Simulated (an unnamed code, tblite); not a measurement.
Removing and adding an electron: cis-HfMe2(moe)2 (C8H20HfO4). Charge 0, multiplicity 1. Geometry: r2SCAN-D4/def2-SVP. The unnamed code, gas phase; energy differences of separate SCF runs; the oxidised species was run as a doublet alone; the reduced species was run as a doublet alone.

```xyz
33

Hf    0.825   -0.771    0.217
C     2.465   -2.067   -0.573
H     2.164   -3.132   -0.593
H     3.382   -1.999    0.042
H     2.752   -1.797   -1.609
C    -0.862   -1.809   -0.940
H    -1.815   -1.289   -1.150
H    -1.128   -2.692   -0.320
H    -0.516   -2.233   -1.904
O     1.827    0.949    0.525
C     2.049    2.018   -0.324
C     0.835    2.179   -1.225
O     0.420    0.843   -1.560
C    -0.430    0.792   -2.699
H     2.948    1.845   -0.953
H     2.218    2.965    0.228
H     1.066    2.736   -2.151
H    -0.001    2.686   -0.705
H    -1.363    1.357   -2.518
H     0.088    1.222   -3.573
H    -0.672   -0.260   -2.884
O     0.596   -1.496    2.044
C    -0.138   -0.957    3.095
C    -1.466   -0.448    2.559
O    -1.156    0.324    1.398
C    -2.292    0.880    0.771
H     0.411   -0.118    3.571
H    -0.334   -1.712    3.882
H    -2.000    0.178    3.300
H    -2.121   -1.291    2.262
H    -3.022    0.096    0.499
H    -2.782    1.619    1.431
H    -1.950    1.382   -0.144
```

In the def2 sets Hf takes a core potential; there is no spin–orbit coupling. The xTB rows come from tblite. HOMO above LUMO, or a gap near zero within one spin, warns that the state may not be the lowest or that an electron is smeared out.

| level | −HOMO (eV) | vertical IE (eV) | −LUMO (eV) | vertical EA (eV) | HOMO–LUMO gap (eV) | IE − EA (eV) | remarks |
| --- | --- | --- | --- | --- | --- | --- | --- |
| GFN1-xTB | 9.59 | 12.26 | 7.02 | 4.09 | 2.57 | 8.17 | – |
| GFN2-xTB | 8.33 | 11.06 | 5.81 | 3.68 | 2.52 | 7.37 | – |
| PBE-D4/def2-SVP | 4.93 | 7.49 | 0.30 | -1.61 | 4.63 | 9.10 | HOMO above zero (-1 doublet), gap within one spin near zero (+1 doublet) |
| PBE0-D4/def2-SVP | 6.28 | 8.02 | -0.65 | -1.94 | 6.93 | 9.95 | HOMO above zero (-1 doublet) |

   A HOMO above zero means that the electron is unbound at that level or that self-interaction error raises the level; the energy of removing that electron tells which. Raw xTB energy differences between charge states are shifted by several eV; the methods need an empirical correction for them. Sets without diffuse functions give affinities that are too small. A negative affinity means that the extra electron isn't bound; its size then hangs on the basis.

Wall time of the runs with 33 atoms in the input: PBE-D4/def2-SVP single point in the unnamed code (3 runs), 9.5 to 23 s each on 4 threads; PBE0-D4/def2-SVP single point in the unnamed code (3 runs), 20 s to 1.8 min each on 4 threads. They ran on Arm Neoverse V1. The hosts were shared, so the times are rough. The unnamed code was a development build.
